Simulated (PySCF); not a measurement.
Isomers of C3H11NSi2, one GFN2-xTB conformer each. Single-point energies are computed at PBE0/pcSseg-1 (PySCF, gas phase, no added dispersion term), electronic only.

```tsv
SMILES	GFN2-xTB relative energy (kcal/mol)
[SiH3]C[Si@@H]1CCN1	33.2
NC[SiH]1C[SiH2]C1	66.6
N[SiH2][SiH2]C1CC1	41.0
CN1[SiH2]CC[SiH2]1	0.0
CN[SiH]1C[SiH2]C1	41.0
CN[SiH2]/C=C/[SiH3]	42.3
C=CC[Si@H](N)[SiH3]	46.2
C[Si]1(N)C[SiH2]C1	45.3
C[Si@@H]1CC[SiH2]N1	4.1
```

Conformers: `[SiH3:1][CH2:2][Si@@H:3]1[CH2:4][CH2:5][NH:6]1` with Si1–C2–Si3–C4 39°, C2–Si3–C4–C5 -118°, Si3–C4–C5–N6 8°, C4–C5–N6–Si3 -10°, C2–Si3–N6–C5 127°; `[NH2:1][CH2:2][SiH:3]1[CH2:4][SiH2:5][CH2:6]1` with H–N1–C2–Si3 180° and -62°, N1–C2–Si3–C4 -44°; `[NH2:1][SiH2:2][SiH2:3][CH:4]1[CH2:5][CH2:6]1` with H–N1–Si2–Si3 174° and -48°, N1–Si2–Si3–C4 164°, Si2–Si3–C4–C5 27°; `[CH3:1][N:2]1[SiH2:3][CH2:4][CH2:5][SiH2:6]1` with C1–N2–Si3–C4 173°, N2–Si3–C4–C5 29°, Si3–C4–C5–Si6 -33°, C4–C5–Si6–N2 23°; `[CH3:1][NH:2][SiH:3]1[CH2:4][SiH2:5][CH2:6]1` with C1–N2–Si3–C4 -173°; `[CH3:1][NH:2][SiH2:3]/[CH:4]=[CH:5]/[SiH3:6]` with C1–N2–Si3–C4 175°, N2–Si3–C4–C5 -22°; `[CH2:1]=[CH:2][CH2:3][Si@H:4]([NH2:5])[SiH3:6]` with C1–C2–C3–Si4 -108°, C2–C3–Si4–N5 53°, C3–Si4–N5–H 36° and 179°; `[CH3:1][Si:2]1([NH2:3])[CH2:4][SiH2:5][CH2:6]1` with C1–Si2–N3–H 179° and -43°; `[CH3:1][Si@@H:2]1[CH2:3][CH2:4][SiH2:5][NH:6]1` with C1–Si2–C3–C4 -148°, Si2–C3–C4–Si5 37°, C3–C4–Si5–N6 -27°, C4–Si5–N6–Si2 6°.

Task: What does PBE0/pcSseg-1 give for the same structures?

Result: 
```csv
SMILES,PBE0/pcSseg-1 E (Eh),PBE0/pcSseg-1 (kcal/mol),GFN2-xTB (kcal/mol),point group
C[Si@@H]1CC[SiH2]N1,-754.24667,0.0,4.1,C1
C[Si]1(N)C[SiH2]C1,-754.22675,12.5,45.3,–
CN1[SiH2]CC[SiH2]1,-754.21618,19.1,0.0,–
CN[SiH]1C[SiH2]C1,-754.19680,31.3,41.0,C1
[SiH3]C[Si@@H]1CCN1,-754.17978,42.0,33.2,C1
NC[SiH]1C[SiH2]C1,-754.17440,45.3,66.6,–
C=CC[Si@H](N)[SiH3],-754.16859,49.0,46.2,C1
N[SiH2][SiH2]C1CC1,-754.16238,52.9,41.0,C1
CN[SiH2]/C=C/[SiH3],-754.15402,58.1,42.3,C1
```

GFN2-xTB puts CN1[SiH2]CC[SiH2]1 lowest instead; measured from each level's own lowest isomer, the values differ by up to 32.8 kcal/mol (C[Si]1(N)C[SiH2]C1: 45.3 against 12.5). As drawn, the highest has a C=C bond outside aromatic rings, which the lowest lacks.

Task: Which frontier levels, dipoles and rotational constants go with these structures?

Result: 
| SMILES | HOMO (eV, PBE0/pcSseg-1) | LUMO (eV) | dipole (D) | A, B, C (MHz) |
| --- | --- | --- | --- | --- |
| C[Si@@H]1CC[SiH2]N1 | -6.98 | 0.81 | 0.58 | 4076, 1690, 1344 |
| C[Si]1(N)C[SiH2]C1 | -6.99 | 0.79 | 1.36 | 3636, 1547, 1459 |
| CN1[SiH2]CC[SiH2]1 | -6.63 | 0.58 | 0.18 | 2901, 2473, 1430 |
| CN[SiH]1C[SiH2]C1 | -6.66 | 0.35 | 1.43 | 5052, 1321, 1203 |
| [SiH3]C[Si@@H]1CCN1 | -6.50 | 0.66 | 0.75 | 3946, 1376, 1261 |
| NC[SiH]1C[SiH2]C1 | -6.75 | 0.33 | 1.54 | 3570, 1544, 1453 |
| C=CC[Si@H](N)[SiH3] | -7.00 | -0.13 | 1.29 | 3225, 1292, 1148 |
| N[SiH2][SiH2]C1CC1 | -7.23 | -0.22 | 1.02 | 4554, 1185, 1052 |
| CN[SiH2]/C=C/[SiH3] | -6.73 | -0.77 | 1.14 | 5914, 799.8, 722.0 |

Run times: 9 timed runs behind this (PBE0/pcSseg-1 NMR shielding; inputs of 17 atoms) needed 19 to 90 s of wall time each (median 41 s), on one thread of various Arm Neoverse and Intel Xeon processors (where recorded). Some hosts were shared, so the times are rough.
